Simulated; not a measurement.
The gradient vanishes at this geometry of [GeF4]+ (point group D4h).

```xyz
5

Ge     0.0000     0.0000     0.0000
F      1.7417     0.0000     0.0000
F      0.0000     1.7417     0.0000
F     -1.7417     0.0000     0.0000
F      0.0000    -1.7417     0.0000
```
Charge +1, spin multiplicity 2.

Problem. Minimum or saddle, according to PBE-D3(BJ)/def2-TZVP, unrestricted?

Solution. First-order saddle, 108i cm⁻¹. Vibrational wavenumbers (cm⁻¹): 108i, 97, 97, 212, 242, 493, 642, 677, 677. The lowest imaginary mode moves mainly F2, F3, F4, F5. Stepping along it and relaxing lowers the energy by 15.5 kcal/mol: the bonds are kept, in a shape that is tetrahedral (that point against this one: sorted bond angles differing by up to 65°), and the point group is then D2d (minimum). The finite-difference Hessian keeps the D3 coordination weights fixed. At the final point <S²> = 0.75.
